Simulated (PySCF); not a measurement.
Bonds (- single, = double, # triple, : aromatic): Si1-C2 1.902 Å, C2-B3 1.540 Å, B3-Br4 1.915 Å. Si1 carries H5, H6, H7; C2 carries H8, H9; B3 carries H10.

Isolated molecule, equivalent nuclei averaged, non-relativistic Hamiltonian, one computed conformer. PBE0/pcSseg-1 with gauge-including orbitals; PBE0-D3(BJ)/def2-SVP structure; PySCF 2.14.

δ = σ(ref) − σ, references computed at the same level: 13C, 1H, 29Si vs TMS; 11B against BF3·OEt2; 79Br vs HBr.

| atoms | nucleus | count | δ (ppm) |
| --- | --- | --- | --- |
| Si1 | 29Si | 1 | -71.9 |
| B3 | 11B | 1 | ? |
| C2 | 13C | 1 | 22.3 |
| H5/H6/H7 | 1H | 3 | 3.99 |
| H10 | 1H | 1 | ? |
| H8/H9 | 1H | 2 | 1.78 |
| Br4 | 79Br | 1 | 524 |

Question: Fill in the missing shifts.

Answer: 
- H10: 7.34 ppm, hydrogen on a boron bonded to C, Br
- B3: 78.7 ppm, boron bonded to C, Br, H

Relativistic effects, spin–orbit coupling among them, are left out; they matter for Br and for the light atoms bonded to it. Hydrogens on boron are broadened and split by 11B (spin 3/2, 80 %) and 10B (spin 3). A carbon bonded to boron is broadened by the quadrupolar boron nucleus and is often missing from a measured spectrum. Shifts are as computed. Against solution values, carbons near 30 ppm lie about +2 ppm off and those near 130 ppm about +5 ppm. Of 1309 compounds with measured shifts, 239 miss one by over three times the rms of a fit or turn the order of signals round; such compounds aren't used in these exercises.

Timing: the PBE0/pcSseg-1 NMR shielding run behind this (10 atoms in its input) took 21 s on one thread of Arm Neoverse N1, with a peak memory of 0.69 GiB. The host was shared with other jobs.
